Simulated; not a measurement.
Q: Np4+, configuration [Rn] 5f1 7s2 (not the ground configuration). Method: Dirac Kohn-Sham, RPBE, spin-unpolarised, spherical densities, point nucleus; open shells fill j = l - 1/2 first; computed with a radial shooting solver on a logarithmic mesh with Libxc functionals. Some entries of the table are withheld. Estimate them.

orbital  occ.  eigenvalue (hartree)  <r> (bohr)  r(max) (bohr)
1s1/2       2             -4373.071     0.01342       0.007950
2s1/2       2             -821.7358     0.05554        0.04771
2p1/2       2             -792.3994         (1)        0.03397
2p3/2       4             -643.8717         (2)        0.04304
3s1/2       2             -209.7603      0.1447         0.1348
3p1/2       2             -196.4923      0.1359         0.1247
3p3/2       4             -162.1682      0.1546         0.1427
3d3/2       4             -141.3777      0.1332            (3)
3d5/2       6             -134.4617      0.1387            (4)
4s1/2       2             -55.37096      0.3143         0.2998
4p1/2       2                   (5)      0.3125         0.2957
4p3/2       4                   (6)      0.3492         0.3305
4d3/2       4             -30.92038      0.3455         0.3181
4d5/2       6             -29.27144      0.3565         0.3280
4f5/2       6             -16.83306      0.3446         0.2783
4f7/2       8             -16.39897      0.3500         0.2826
5s1/2       2             -13.97015      0.6520         0.6211
5p1/2       2                   (7)      0.6770         0.6385
5p3/2       4                   (8)      0.7541         0.7096
5d3/2       4              -6.01319      0.8363         0.7630
5d5/2       6              -5.68336      0.8623         0.7857
6s1/2       2              -3.58609       1.374          1.289
6p1/2       2              -2.84355       1.498          1.387
6p3/2       4              -2.40323       1.674          1.548
5f5/2       1              -2.00108       1.177            (9)
5f7/2       0              -1.95418       1.197           (10)
6d3/2       0              -1.46574       2.104          1.886
6d5/2       0              -1.41517       2.167          1.945
7s1/2       2              -1.27984       2.845          2.708
7p1/2       0              -1.05855       3.178          3.009
7p3/2       0              -0.95563       3.479          3.312

A: 
(1) 2p1/2 <r> (bohr): 0.04493
(2) 2p3/2 <r> (bohr): 0.05531
(3) 3d3/2 r(max) (bohr): 0.1097
(4) 3d5/2 r(max) (bohr): 0.1144
(5) 4p1/2 eigenvalue (hartree): -49.38610
(6) 4p3/2 eigenvalue (hartree): -40.38501
(7) 5p1/2 eigenvalue (hartree): -11.62650
(8) 5p3/2 eigenvalue (hartree): -9.45153
(9) 5f5/2 r(max) (bohr): 0.9663
(10) 5f7/2 r(max) (bohr): 0.9818

The run behind this took 0.31 s (wall time) on one thread (processor not recorded).
